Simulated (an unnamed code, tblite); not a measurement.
Forces on Cu(AsH3)(SeMe) (CH6AsCuSe) at its PBE-D4/def2-SVP geometry. The state is a singlet with charge 0.

The xTB rows come from tblite.

GFN1-xTB (tblite), largest force 1.31 eV/Å:

```xyz
10
positions Å, forces eV/Å
Cu   -0.011   -0.831    0.218    0.287   -0.107   -0.708
As   -0.868   -0.694    2.331   -0.487    0.038    1.212
H    -0.202    0.164    3.408   -0.530   -0.585   -0.577
H    -0.996   -1.958    3.180    0.024    0.891   -0.434
H    -2.289   -0.183    2.581    0.911   -0.342    0.000
Se    0.827   -1.050   -1.865   -0.206    0.405    0.446
C     0.871    0.871   -2.374    0.039    0.316   -0.165
H    -0.143    1.311   -2.375    0.635   -0.221   -0.007
H     1.280    0.919   -3.402   -0.259   -0.088    0.662
H     1.530    1.452   -1.702   -0.415   -0.308   -0.428
```

GFN2-xTB (tblite), largest force 0.69 eV/Å:

```
Cu 0.007 -0.040 -0.019
As -0.247 0.026 0.601
H -0.417 -0.416 -0.312
H -0.020 0.653 -0.217
H 0.619 -0.244 0.092
Se 0.025 0.484 -0.157
C 0.114 0.448 -0.382
H 0.477 -0.387 0.079
H -0.221 -0.070 0.563
H -0.337 -0.456 -0.247
```

BHLYP-D4/def2-TZVP (unnamed code), largest force 1.58 eV/Å:

```
Cu 0.095 -0.064 -0.234
As -0.603 0.116 1.459
H -0.191 -0.311 -0.454
H 0.073 0.418 -0.352
H 0.529 -0.191 -0.174
Se 0.071 0.377 -0.249
C 0.076 0.532 -0.306
H 0.792 -0.374 0.013
H -0.325 -0.017 0.811
H -0.518 -0.485 -0.513
```

Wall-clock times with 10 atoms in the input: BHLYP-D4/def2-TZVP single point in the unnamed code, 6 s on 4 threads, on Arm Neoverse V2. The hosts were shared, so the times are rough. The unnamed code was a development build.
